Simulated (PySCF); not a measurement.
Problem. Give a GFN2-xTB geometry of `N[C@H]1CC=NCC1`.

Solution. 
```xyz
17
C5H10N2 angstrom
N     -1.9921   -0.9505    0.1878
C     -0.7229   -0.2772    0.4085
C      0.4227   -1.2798    0.2606
C      1.7524   -0.5829    0.2273
N      1.9718    0.6388    0.0463
C      0.8861    1.5564   -0.1635
C     -0.4472    0.9026   -0.5356
H     -2.7650   -0.3105    0.3362
H     -2.0496   -1.2855   -0.7692
H     -0.7371    0.0949    1.4408
H      0.4033   -2.0044    1.0757
H      0.3034   -1.8407   -0.6724
H      2.6260   -1.2107    0.3714
H      0.7820    2.1361    0.7608
H      1.2077    2.2520   -0.9453
H     -0.3974    0.5337   -1.5643
H     -1.2511    1.6400   -0.4751
```

Orientation and origin are arbitrary. Atoms count from 1 in this order. Of the pairs four or more bonds apart, H9···H12 is among the closest relative to their van der Waals radii: 2.42 Å, 101 % of the sum of Bondi's values. The 4 C–C bonds span 1.502 Å (C3–C4, drawn single) to 1.536 Å (C2–C7, drawn single), a spread of 0.034 Å. The 6-membered ring C2–C3–C4–N5–C6–C7 has internal angles of 108.0° to 127.6° (sum 692°, against 720° for a flat polygon); it is puckered, 0.20 Å rms from its mean plane, widest ring torsion 60°. N1 (primary amine nitrogen) is pyramidal (angles 110.5°, 110.2° and 107.6°, sum 328.4°, 0.38 Å off the plane of its three neighbours).

Bonds between heavy atoms (Å): N1–C2 1.454, C2–C3 1.530, C3–C4 1.502, C4=N5 1.254, N5–C6 1.437, C6–C7 1.531, C2–C7 1.536.

Computed geometry: GFN2-xTB, gas phase.

Point group: C1 (no symmetry element, even within 0.4 Å). No GFN2-xTB frequencies stand behind this structure, so it isn't proved a minimum. One conformer, not necessarily the lowest (H–N1–C2–C3 177° and -64°, N1–C2–C3–C4 169°, C2–C3–C4–N5 -15°, C4–N5–C6–C7 -16°, N5–C6–C7–C2 47°).

The TDDFT B3LYP/def2-SVPD run behind this (17 atoms in its input) needed 33 s (wall time) on one thread (processor not recorded).
